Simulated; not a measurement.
A set of 12 reactions (ligand exchange), with CCSD(T)/CBS values in kJ/mol:

```
                                                                                reaction      ΔE
                                      `O[SiH2][SiH2]O` + CH₃SH → `CS[SiH2]O` + `O[SiH3]`   -84.3
                                         `[OH][SnH2][Br]` + HCl → `[Cl][SnH2][Br]` + H₂O   -68.4
`[AlH2][S][AlH][SiH3]` + `[SiH3]N[SiH3]` → `[AlH2][N]([SiH3])[SiH3]` + `[SiH3][AlH][SH]`    21.9
                    `O[SiH](F)[NH][GeH3]` + `CC(O)=S` → `CC(=S)[O][GeH3]` + `N[SiH](O)F`    11.2
   `[AlH2][S][AlH][SiH3]` + `[NH2][AlH][OH]` → `[OH][AlH][NH][SiH3]` + `[AlH2][S][AlH2]`   -38.4
                             `[F][AlH][CH2][SiH3]` + NH₃ → `[NH2][AlH][CH2][SiH3]` + H–F    92.1
                              `CO[SiH2][SiH2]N` + `C[SeH]` → `CO[SiH2][Se]C` + `N[SiH3]`   -84.6
                            `BC1(C)CC1` + `[NH2][AlH][OH]` → `B[O][AlH][NH2]` + `CC1CC1`  -115.1
                                                       `[Cl][K]` + H₂S → `[SH][K]` + HCl    86.8
                                             `O[BH][AlH2]` + H₂Te → `OB[TeH]` + `[AlH3]`   -90.7
             `[F][Zn][GeH]1[CH2][SiH2]1` + CH₃SH → `C[S][Zn][F]` + `[CH2]1[SiH2][GeH2]1`    -0.6
                                      `[BH2][SbH][CH3]` + CH₃SH → `C[S][SbH][CH3]` + BH₃   -39.5
```

Isolated molecules relaxed with PBE0-D4/def2-TZVP; ΔE leaves out vibrations. CCSD(T)/CBS adds triple-zeta CCSD(T) − MP2 to the extrapolated MP2 energy (def2 sets, frozen cores). This one scheme is used for every species. DFT in def2-TZVPP. B3LYP here is the variant with VWN-RPA as its local correlation; programs differ in this. def2 core potentials past Kr. For Br, Ge, K, Sb, Se, Sn, Te outer-core shells are correlated without core-valence functions, which leaves a few kJ/mol of doubt a bond. Scalar relativity is left out up to krypton. Each species was taken in one conformer, which may not be the lowest. Close contacts that the SMILES don't draw, and that count in the energies: H···Al 2.01 Å in `[AlH2][S][AlH][SiH3]`.

Problem. Give the mean, mean absolute and largest difference (level minus CCSD(T)/CBS, kJ/mol) for: PBE-D4, r2SCAN-D4, B3LYP-D4, ωB97X-V, ωB97M-V, B2PLYP, PBE, B3LYP, HF/def2-TZVPP, MP2/def2-TZVPP, CCSD/def2-TZVPP, HF/def2-QZVPP, MP2/CBS(def2), CCSD/CBS(def2). (An estimate is asked.)

Solution. Computed: 
```
          level  mean  mean absolute  largest
         PBE-D4   6.3            7.6     27.5
      r2SCAN-D4   2.6            3.5     11.3
       B3LYP-D4  -0.2            4.2     -9.0
        ωB97X-V   2.0            3.6      7.5
        ωB97M-V   0.6            1.9     -4.2
         B2PLYP  -0.7            4.1    -10.1
            PBE   7.0            7.9     24.5
          B3LYP   0.8            6.5    -14.1
  HF/def2-TZVPP  -5.9           11.6    -40.6
 MP2/def2-TZVPP  -2.8            4.0    -10.6
CCSD/def2-TZVPP   0.7            4.3      8.5
  HF/def2-QZVPP  -6.5           12.1    -41.9
  MP2/CBS(def2)  -3.9            5.3    -13.4
 CCSD/CBS(def2)  -0.4            2.0     -5.6
```

The largest T1 diagnostic in the set is 0.017, for `CC(O)=S` (customary mark 0.02).

CCSD(T)/CBS is a level of theory with its own doubt, and the functionals carry their triple-zeta basis error, so these figures describe this set and don't rank the functionals.

Wall-clock times of runs on species here (2 to 14 atoms): PBE-D4/def2-TZVPP single point (43 runs), 0.2 to 12 s each on 2 to 4 threads, plus one NVIDIA H100 GPU for 2 of the runs; B3LYP-D4/def2-TZVPP single point (43 runs), 0.25 to 24 s each on 2 to 4 threads, plus one NVIDIA H100 GPU for 2 of the runs; CCSD(T)/def2-QZVPP single point (15 runs), 0.75 to 49 s each on 2 to 4 threads, plus one NVIDIA H100 GPU for 3 of the runs; wB97M-V/def2-TZVPP single point (43 runs), 0.55 to 41 s each on 2 to 4 threads, plus one NVIDIA H100 GPU for 2 of the runs; MP2/def2-QZVPP single point (26 runs), 3.4 to 69 s each on 2 to 4 threads, plus one NVIDIA H100 GPU for 2 of the runs; PBE0-D4/def2-TZVP vibrational analysis (39 runs), 0.8 s to 4.4 min each on 2 to 4 threads, plus one NVIDIA H100 GPU for 2 of the runs. They ran on various AMD EPYC, Arm Neoverse and Intel Xeon processors (where recorded). Some hosts and some GPUs were shared, and the program was a development build.
